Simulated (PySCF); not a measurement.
Species: C8H14S2.
Numbering: `[CH2:1]=[CH:2][C@H:3]([CH2:4][CH3:5])[CH:6]1[S:7][CH2:8][CH2:9][S:10]1` (hydrogens: H11, H12 on C1; H13 on C2; H14 on C3; H15, H16 on C4; H17, H18, H19 on C5; H20 on C6; H21, H22 on C8; H23, H24 on C9)

Computed with PBE0-D3(BJ)/def2-SVP geometry optimisation, gas phase in PySCF 2.14.0.

Q: Give the optimised bond lengths and angles.

A: 
```csv
bond,length (Å),order
C1=C2,1.334,double
C2–C3,1.499,single
C3–C4,1.534,single
C4–C5,1.520,single
C3–C6,1.540,single
C6–S7,1.842,single
S7–C8,1.821,single
C8–C9,1.514,single
C9–S10,1.811,single
C6–S10,1.818,single
C1–H11,1.094,single
C1–H12,1.094,single
C2–H13,1.097,single
C3–H14,1.105,single
C4–H15,1.104,single
C4–H16,1.104,single
"C5–H17, C5–H18, C5–H19",1.101,single
C6–H20,1.102,single
C8–H21,1.101,single
C8–H22,1.100,single
C9–H23,1.100,single
C9–H24,1.101,single
```

Bonds in one row agree within 0.01 Å and their mean is given. Orders are formal, as drawn. A selection of angles:
```csv
angle,degrees
C1–C2–C3,124.8
C2–C3–C4,111.7
C2–C3–C6,112.8
C4–C3–C6,110.3
C3–C4–C5,113.7
C3–C6–S7,112.4
C3–C6–S10,114.2
S7–C6–S10,108.8
C6–S7–C8,97.7
S7–C8–C9,108.7
C8–C9–S10,107.1
C6–S10–C9,95.1
```

Dihedral angles: C1–C2–C3–C4 -127° (anticlinal); C2–C3–C4–C5 62° (synclinal); C2–C3–C6–S7 62° (synclinal); C3–C6–S7–C8 -122° (anticlinal); C6–S7–C8–C9 25° (synperiplanar); S7–C8–C9–S10 -48° (synclinal); C8–C9–S10–C6 47° (synclinal); C3–C6–S10–C9 98° (anticlinal).

The 5-membered ring C6–S7–C8–C9–S10 has internal angles of 95.1° to 108.8° (sum 517°, against 540° for a flat polygon); it is puckered, 0.22 Å rms from its mean plane, widest ring torsion 48°. The 6 C–C bonds span 1.334 Å (C1=C2, drawn double) to 1.540 Å (C3–C6, drawn single), a spread of 0.206 Å. Of the pairs four or more bonds apart, S7···H16 is among the closest relative to their van der Waals radii: 2.80 Å, 93 % of the sum of Bondi's values. The C–S distances run from 1.811 Å (C9–S10, drawn single) to 1.842 Å (C6–S7, drawn single), a spread of 0.031 Å.

Point group: C1 (no symmetry element, even within 0.4 Å). Not checked by PBE0-D3(BJ)/def2-SVP frequencies. The numbers are those of one conformer.

Time and hardware: the PBE0-D3(BJ)/def2-SVP geometry optimisation behind this (24 atoms in its input) took 5.1 min of wall time on one thread (processor not recorded).
